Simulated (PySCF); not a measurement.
Isomers of C6H11OPSi.

All values: PBE0/pcSseg-1 (PySCF) at GFN2-xTB geometries, gas phase, one conformer each.

Task: Rank by the lowest Hirshfeld charge on any atom, lowest value first.
A. `[CH2:1]=[CH:2][C:3](=[CH2:4])[Si@@:5]1([PH2:6])[CH2:7][CH2:8][O:9]1` with C1–C2–C3–C4 176°, C2–C3–Si5–P6 -55°, C3–Si5–P6–H -3° and -96°
B. `[O:1]=[P:2]1([CH2:3][SiH3:4])[CH:5]=[CH:6][CH2:7][CH:8]=[CH:9]1` with O1–P2–C3–Si4 61°, O1–P2–C5–C6 -147°, C5–C6–C7–C8 32°, C6–C7–C8–C9 -32°, O1–P2–C9–C8 147°
C. `c1pc([Si](C)(C)C)co1`
D. `[CH3:1][O:2][c:3]1[c:4]([SiH3:5])[cH:6][cH:7][p:8]1[CH3:9]` with C1–O2–C3–C4 174°
E. `[CH3:1][P:2]([CH2:3][SiH3:4])[c:5]1[cH:6][cH:7][cH:8][o:9]1` with C1–P2–C3–Si4 -66°, C1–P2–C5–C6 -147°

Result: B (-0.407 e), A (-0.258 e), C (-0.219 e), E (-0.207 e), D (-0.156 e).

Task: Rank by the lowest IAO charge on any atom, lowest value first.
A. `[CH3:1][O:2][c:3]1[c:4]([SiH3:5])[cH:6][cH:7][p:8]1[CH3:9]` with C1–O2–C3–C4 174°
B. `[O:1]=[P:2]1([CH2:3][SiH3:4])[CH:5]=[CH:6][CH2:7][CH:8]=[CH:9]1` with O1–P2–C3–Si4 61°, O1–P2–C5–C6 -147°, C5–C6–C7–C8 32°, C6–C7–C8–C9 -32°, O1–P2–C9–C8 147°
C. `C[Si](C)(C)c1cocp1`
D. `[CH2:1]=[CH:2][C:3]1=[C:4]([SiH3:5])[CH2:6][P@H:7](=[O:8])[CH2:9]1` with C1–C2–C3–C4 174°, C3–C4–C6–P7 -21°, C4–C6–P7–O8 153°, C6–P7–C9–C3 -26°, C2–C3–C9–P7 -162°
E. `[CH3:1][c:2]1[cH:3][p:4]([CH2:5][OH:6])[cH:7][c:8]1[SiH3:9]` with C3–P4–C5–O6 49°, P4–C5–O6–H -53°
F. `[CH2:1]=[CH:2][C:3](=[CH2:4])[Si@@:5]1([PH2:6])[CH2:7][CH2:8][O:9]1` with C1–C2–C3–C4 176°, C2–C3–Si5–P6 -55°, C3–Si5–P6–H -3° and -96°

Result: B (-0.927 e), D (-0.906 e), C (-0.722 e), F (-0.670 e), A (-0.589 e), E (-0.528 e).

Task: Rank by HOMO–LUMO gap, lowest first.
A. `C[Si](C)(C)c1occp1`
B. `[CH2:1]=[CH:2][C:3](=[CH2:4])[Si@@:5]1([PH2:6])[CH2:7][CH2:8][O:9]1` with C1–C2–C3–C4 176°, C2–C3–Si5–P6 -55°, C3–Si5–P6–H -3° and -96°
C. `C[Si](C)(C)c1cocp1`
D. `[CH3:1][P:2]([CH2:3][SiH3:4])[c:5]1[cH:6][cH:7][cH:8][o:9]1` with C1–P2–C3–Si4 -66°, C1–P2–C5–C6 -147°
E. `[CH3:1][O:2][c:3]1[c:4]([SiH3:5])[cH:6][cH:7][p:8]1[CH3:9]` with C1–O2–C3–C4 174°
F. `[CH3:1][c:2]1[cH:3][p:4]([CH2:5][OH:6])[cH:7][c:8]1[SiH3:9]` with C3–P4–C5–O6 49°, P4–C5–O6–H -53°

Result: E (4.79 eV), F (5.33 eV), A (5.74 eV), B (5.87 eV), C (6.06 eV), D (6.30 eV).

All values together:

```
                     SMILES  μ (D)  HOMO (eV)  LUMO (eV)  lowest IAO charge (e)  highest IAO charge (e)  lowest Hirshfeld charge (e)  highest Hirshfeld charge (e)
      O=P1(C[SiH3])C=CCC=C1   5.00      -7.56      -0.85             -0.927 (O)              +1.536 (P)                   -0.407 (O)                    +0.414 (P)
         Cc1cp(CO)cc1[SiH3]   1.27      -6.77      -1.45             -0.528 (O)             +0.593 (Si)                   -0.227 (O)                   +0.309 (Si)
         COc1c([SiH3])ccp1C   2.52      -5.98      -1.19             -0.589 (C)             +0.604 (Si)                   -0.156 (C)                   +0.293 (Si)
         C[Si](C)(C)c1cocp1   1.26      -6.89      -0.83             -0.722 (C)             +1.079 (Si)                   -0.219 (C)                   +0.403 (Si)
     C=CC(=C)[Si@@]1(P)CCO1   1.64      -7.08      -1.21             -0.670 (O)             +1.067 (Si)                   -0.258 (O)                   +0.391 (Si)
         C[Si](C)(C)c1occp1   1.13      -6.71      -0.97             -0.721 (C)             +1.074 (Si)                   -0.218 (C)                   +0.398 (Si)
C=CC1=C([SiH3])C[P@H](=O)C1   3.79      -7.07      -1.59             -0.906 (O)              +1.422 (P)                   -0.406 (O)                    +0.415 (P)
         CP(C[SiH3])c1ccco1   0.79      -6.56      -0.25             -0.731 (C)             +0.592 (Si)                   -0.207 (C)                   +0.290 (Si)
```

Conformers: `[O:1]=[P:2]1([CH2:3][SiH3:4])[CH:5]=[CH:6][CH2:7][CH:8]=[CH:9]1` with O1–P2–C3–Si4 61°, O1–P2–C5–C6 -147°, C5–C6–C7–C8 32°, C6–C7–C8–C9 -32°, O1–P2–C9–C8 147°; `[CH3:1][c:2]1[cH:3][p:4]([CH2:5][OH:6])[cH:7][c:8]1[SiH3:9]` with C3–P4–C5–O6 49°, P4–C5–O6–H -53°; `[CH3:1][O:2][c:3]1[c:4]([SiH3:5])[cH:6][cH:7][p:8]1[CH3:9]` with C1–O2–C3–C4 174°; `[CH2:1]=[CH:2][C:3](=[CH2:4])[Si@@:5]1([PH2:6])[CH2:7][CH2:8][O:9]1` with C1–C2–C3–C4 176°, C2–C3–Si5–P6 -55°, C3–Si5–P6–H -3° and -96°; `[CH2:1]=[CH:2][C:3]1=[C:4]([SiH3:5])[CH2:6][P@H:7](=[O:8])[CH2:9]1` with C1–C2–C3–C4 174°, C3–C4–C6–P7 -21°, C4–C6–P7–O8 153°, C6–P7–C9–C3 -26°, C2–C3–C9–P7 -162°; `[CH3:1][P:2]([CH2:3][SiH3:4])[c:5]1[cH:6][cH:7][cH:8][o:9]1` with C1–P2–C3–Si4 -66°, C1–P2–C5–C6 -147°.

Time and hardware: 8 timed runs behind this (PBE0/pcSseg-1 NMR shielding; inputs of 20 atoms) needed 40 s to 2.8 min of wall time each (median 52 s), on one thread of various Arm Neoverse and Intel Xeon processors (where recorded). Some hosts were shared with other jobs, which can slow a run.
